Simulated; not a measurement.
Two isomers of CH8OSi3: A = `C[SiH]1[SiH2]O[SiH2]1`, B = `[SiH3][SiH]1OC[SiH2]1`.

Gas-phase electronic energies from the program, PBE0-D4/def2-TZVP geometries. CBS: MP2 limit from def2 TZ/QZ plus the TZ coupled-cluster correction, frozen cores. DFT in def2-TZVPP. B3LYP here is the variant with VWN-RPA as its local correlation; programs differ in this.

**Question.** Which is lower in electronic energy at CCSD(T)/CBS, and by how much? (An estimate is asked.)

**Answer.** The calculation gave: A, by 52.7 kcal/mol.

**Question.** Give E(B) − E(A) in kcal/mol with PBE0-D4, ωB97M-V, MP2/def2-TZVPP, B3LYP-D4, HF/def2-TZVPP, B2PLYP, CCSD(T)/def2-TZVPP. (Best estimate.)

**Answer.** The program gave: PBE0-D4 50.6, ωB97M-V 51.9, MP2/def2-TZVPP 54.4, B3LYP-D4 50.6, HF/def2-TZVPP 52.6, B2PLYP 51.9, CCSD(T)/def2-TZVPP 51.8. None reverses the order clearly.

Largest T1 diagnostic: 0.014.

From PBE to PBE0 (25 % exact exchange), in def2-TZVPP and without D4, E(B) − E(A) moves by +2.0 kcal/mol.

Wall times of runs on species here (13 atoms): PBE0-D4/def2-TZVPP single point (2 runs), 4.8 to 5.5 s each; CCSD(T)/def2-TZVPP single point (2 runs), 4.7 to 4.9 min each. They ran on 4 threads of Arm Neoverse V1. The hosts were shared with other jobs. The program was a development build.
